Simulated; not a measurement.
Consider the formal exchange of groups at the Si–N bond: `BC[SiH2]N=C=C` + `[SiH3]SCS` → `BC[SiH2]S[SiH3]` + `C=C=NCS`.

Computed with an electronic-structure code on PBE0-D4/def2-TZVP structures; ΔE is electronic, products minus reactants. CCSD(T)/CBS is the MP2 limit (def2-TZVPP, def2-QZVPP) plus CCSD(T) − MP2 in def2-TZVPP, frozen cores. DFT in def2-TZVPP. B3LYP here is the variant with VWN-RPA as its local correlation; programs differ in this. Each species was taken in one conformer, which may not be the lowest.

`BC[SiH2]N=C=C`:

```xyz
14

B    -2.110   -1.019    0.425
C    -1.876    0.263   -0.394
Si   -0.332    1.085    0.284
N     0.894   -0.136    0.481
C     2.001   -0.304    0.031
C     3.205   -0.534   -0.429
H    -1.772   -2.088    0.010
H    -2.600   -0.952    1.517
H    -1.713    0.111   -1.464
H    -2.642    1.031   -0.234
H    -0.585    1.636    1.636
H     0.122    2.170   -0.628
H     4.069   -0.156    0.100
H     3.339   -1.107   -1.336
```

`[SiH3]SCS`:

```xyz
10

Si    1.050    0.642   -1.116
S    -0.475    1.307    0.228
C    -1.249   -0.280    0.647
S    -0.145   -1.598    1.188
H     0.489   -0.379   -2.039
H     1.428    1.867   -1.865
H     2.249    0.099   -0.436
H    -1.991   -0.059    1.414
H    -1.769   -0.681   -0.224
H     0.413   -0.918    2.203
```

`BC[SiH2]S[SiH3]`:

```xyz
14

B    -0.631    1.664    0.057
C     0.873    1.397   -0.218
Si    1.168   -0.096    0.879
S    -0.734   -1.006    1.325
Si   -1.101   -1.869   -0.599
H    -1.472    1.315   -0.720
H    -0.971    2.255    1.042
H     1.542    2.179    0.153
H     1.118    1.142   -1.250
H     2.075   -1.092    0.252
H     1.696    0.311    2.203
H    -2.549   -1.750   -0.889
H    -0.311   -1.149   -1.631
H    -0.705   -3.300   -0.603
```

`C=C=NCS`:

Cartesian coordinates in Å:
```
C 0.342 2.034 0.997
C 0.428 0.789 0.614
N 0.545 -0.384 0.323
C -0.017 -0.946 -0.889
S -1.470 -1.968 -0.560
H 1.105 2.747 0.715
H -0.493 2.360 1.603
H -0.360 -0.178 -1.589
H 0.748 -1.551 -1.372
H -0.828 -2.904 0.158
```

```tsv
level	ΔE (kJ/mol)	difference from CCSD(T)/CBS
r2SCAN-D4	7.7	-2.0
PBE0-D4	3.0	-6.7
B3LYP-D4	12.9	3.2
ωB97X-V	9.4	-0.3
B2PLYP	15.7	6.0
PBE	4.3	-5.4
r2SCAN	8.5	-1.2
B3LYP	18.0	8.3
HF/def2-TZVPP	26.4	16.7
MP2/def2-TZVPP	10.4	0.7
CCSD/def2-TZVPP	10.4	0.7
CCSD(T)/def2-TZVPP	7.6	-2.1
HF/def2-QZVPP	27.2	17.5
SCS-MP2/def2-QZVPP	14.6	4.9
HF/CBS(def2)	27.3	17.6
CCSD/CBS(def2)	12.5	2.8
CCSD(T)/CBS	9.7	0
```

Largest T1 diagnostic among the species: 0.013.

In def2-TZVPP, CCSD(T) changes the Hartree–Fock value by −18.8 kJ/mol (the triples alone add −2.8 kJ/mol) and MP2 changes it by −16.0 kJ/mol. The D4 term adds −5.1 kJ/mol with B3LYP and −2.8 kJ/mol with PBE0; it sums over pairs of atoms, weighted by their polarisabilities, and B3LYP, whose exchange is more repulsive, gets the larger term.

CCSD(T)/CBS has its own doubt, a few kJ/mol and more with outer-core shells, so smaller differences from it don't rank the levels.

Wall-clock times of runs on species here (10 to 14 atoms): PBE0-D4/def2-TZVPP single point (4 runs), 3.1 to 6 s each on 2 to 4 threads; r2SCAN-D4/def2-TZVPP single point (4 runs), 4 to 8.5 s each on 2 to 4 threads; wB97X-V/def2-TZVPP single point (4 runs), 7.5 to 14 s each on 2 to 4 threads; MP2/def2-QZVPP single point (4 runs), 32 to 49 s each on 2 to 4 threads; PBE0-D4/def2-TZVP vibrational analysis, 3.5 min on 2 threads; CCSD(T)/def2-TZVPP single point (4 runs), 1.7 to 19 min each on 2 to 4 threads. The processor was Arm Neoverse V1. The hosts were shared, so the times are rough. The program was a development build.
